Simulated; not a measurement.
Reactions of `CBS`.

Program: an electronic-structure code. Geometries: PBE0-D4/def2-TZVP. ΔE: electronic, gas phase. CCSD(T)/CBS adds triple-zeta CCSD(T) − MP2 to the extrapolated MP2 energy (def2 sets, frozen cores). This one scheme is used for every species, atoms too. DFT in def2-TZVPP. B3LYP here is the variant with VWN-RPA as its local correlation; programs differ in this. No spin–orbit coupling; open shells (•) take unrestricted orbitals. Spin–orbit coupling would lower the free atoms: a little for B, C, S. Bonds to Ge, Se are less sure, by a few kJ/mol each and by 10 to 20 or more in all where they break to atoms, as the def2 sets lack core-valence functions. Scalar relativity is left out up to krypton. Each species was taken in one conformer, which may not be the lowest. Close contacts that the SMILES don't draw, and that count in the energies: S···B 2.24 Å in `CBC(C)=S`.

```csv
reaction,CCSD(T)/CBS(def2) (kJ/mol)
`CBS` + `NCOC=[Se]` → `CBOC=[Se]` + `NCS`,?
`CBS` + `N[SiH]1OCO1` → `CB(N)S` + `C1O[SiH2]O1`,-9
`CBS` + `O=CO` → `CBOC=O` + H₂S,-15
`CBS` → `[BH]S`• + `[CH3]`•,?
`CBS` → B• + C• + 5 H• + S•,2849
`CBS` + `F[SiH2][O][GeH2][Cl]` → `F[SiH2]OBS` + `[CH3][GeH2][Cl]`,-57
`CBS` + `BCC(C)=S` → `CBC(C)=S` + `BCS`,109
`CBS` + `NBN` → `CBNBN` + H₂S,-30
`CBS` → `C[B]S`• + H•,?
`CBS` + `BO` → `CBBO` + H₂S,129
```

(1) Fill in the missing values. (An estimate is asked.)

Largest T1 diagnostic: 0.018, for `CBC(C)=S`.

## Answers

(1) Computed: `CBS` + `NCOC=[Se]` → `CBOC=[Se]` + `NCS`: +2.4 kJ/mol; `CBS` → `[BH]S`• + `[CH3]`•: +455.7 kJ/mol; `CBS` → `C[B]S`• + H•: +457.5 kJ/mol.

Wall-clock times of runs on species here (3 to 13 atoms): PBE0-D4/def2-TZVPP single point (23 runs), 0.25 to 3.5 s each; PBE0-D4/def2-TZVP relaxation (23 runs), 0.6 s to 2.5 min each; PBE0-D4/def2-TZVP vibrational analysis (17 runs), 2.9 s to 2.7 min each; CCSD(T)/def2-TZVPP single point (23 runs), 0.3 s to 3.7 min each. They ran on 2 to 4 threads of various AMD EPYC, Arm Neoverse and Intel Xeon processors (where recorded). Some hosts were shared with other jobs. The program was a development build.
